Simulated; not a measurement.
Reaction (substitution at a C–B bond): `C[Se]B(C)F` + `C[O][Al]([OH])[F]` → `C[O][Al]([F])[O]C` + `C[Se]BF`

Isolated molecules relaxed with PBE0-D4/def2-TZVP; ΔE leaves out vibrations. CCSD(T)/CBS adds triple-zeta CCSD(T) − MP2 to the extrapolated MP2 energy (def2 sets, frozen cores). This one scheme is used for every species. DFT in def2-TZVPP. For Se outer-core shells are correlated without core-valence functions, which leaves a few kJ/mol of doubt a bond. Scalar relativity is left out up to krypton. Each species was taken in one conformer, which may not be the lowest.

```json
{"species": "`C[Se]B(C)F`", "r2SCANh energy (Eh)": "-2606.11754"}
{"species": "`C[O][Al]([OH])[F]`", "r2SCANh energy (Eh)": "-533.37133"}
{"species": "`C[O][Al]([F])[O]C`", "r2SCANh energy (Eh)": "-572.64837"}
{"species": "`C[Se]BF`", "r2SCANh energy (Eh)": "-2566.79516"}
```

Task: Work out ΔE.

Result: ΔE = (-572.64837) + (-2566.79516) − (-2606.11754) − (-533.37133) = 0.04534 Eh = +119.0 kJ/mol. CCSD(T)/CBS gives +118.9 kJ/mol.

Largest T1 diagnostic among the species: 0.012.

At CCSD(T), def2-SVP lies −17.2 kJ/mol from the extrapolated value and def2-TZVPP −2.8 kJ/mol. From BLYP to BHLYP (50 % exact exchange), in def2-TZVPP and without D4, ΔE moves by +3.6 kJ/mol. In def2-TZVPP, CCSD(T) changes the Hartree–Fock value by +15.4 kJ/mol (the triples alone add +1.2 kJ/mol) and MP2 changes it by +22.5 kJ/mol.

Wall times of runs on species here (8 to 12 atoms): PBE0-D4/def2-TZVPP single point (4 runs), 1.2 to 6 s each; PBE0-D4/def2-TZVP vibrational analysis (4 runs), 74 s to 5.4 min each. They ran on 2 to 4 threads of AMD EPYC 9R45 (where recorded). Some hosts were shared, so the times are rough. The program was a development build.
